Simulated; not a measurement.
Compare A (`N=C[O][AlH2]`) with its isomer B (`N=[CH][AlH][OH]`).

Program: an electronic-structure code. Geometries: PBE0-D4/def2-TZVP. ΔE: electronic, gas phase. CCSD(T)/CBS is the MP2 limit (def2-TZVPP, def2-QZVPP) plus CCSD(T) − MP2 in def2-TZVPP, frozen cores. Functionals use def2-TZVPP. Each species was taken in one conformer, which may not be the lowest.

Q: Which isomer does CCSD(T)/CBS put lower? Give the gap. (Estimate.)

A: The calculation gave: B, by 4.1 kcal/mol.

Q: Give E(B) − E(A) in kcal/mol with MP2/def2-TZVPP, LDA (SPW92), CCSD(T)/def2-SVP, B2PLYP, ωB97M-V, PBE0-D4, PBE-D4. (An estimate is asked.)

A: the program gave: MP2/def2-TZVPP -3.5, LDA (SPW92) 1.0, CCSD(T)/def2-SVP 1.4, B2PLYP -2.2, ωB97M-V -2.5, PBE0-D4 -1.3, PBE-D4 -1.4. The order is the other way round with LDA (SPW92), CCSD(T)/def2-SVP.

Q: Does the order hold for the free energy at 298.15 K (harmonic terms from PBE0-D4)? (Best estimate.)

A: The calculation gave: Yes: G(B) − G(A) = -2.4 kcal/mol, for one conformer each. Modes under 60 cm⁻¹, often nearly free rotors, make the harmonic entropy too high.

Largest T1 diagnostic: 0.015.

At CCSD(T), def2-SVP lies +5.5 kcal/mol from the extrapolated value and def2-TZVPP +0.9 kcal/mol. In def2-TZVPP, CCSD(T) changes the Hartree–Fock value by −4.1 kcal/mol (the triples alone add −0.2 kcal/mol) and MP2 changes it by −4.3 kcal/mol.

Wall times of runs on species here (8 atoms): CCSD(T)/def2-SVP single point (2 runs), 1.7 to 2.3 s each; B97M-V/def2-TZVPP single point (2 runs), 7.5 to 9 s each; MP2/def2-QZVPP single point (2 runs), 12 to 16 s each; PBE0-D4/def2-TZVP vibrational analysis (2 runs), 77 to 99 s each. They ran on 2 threads of Arm Neoverse V1 or Arm Neoverse V2. The hosts were shared with other jobs. The program was a development build.
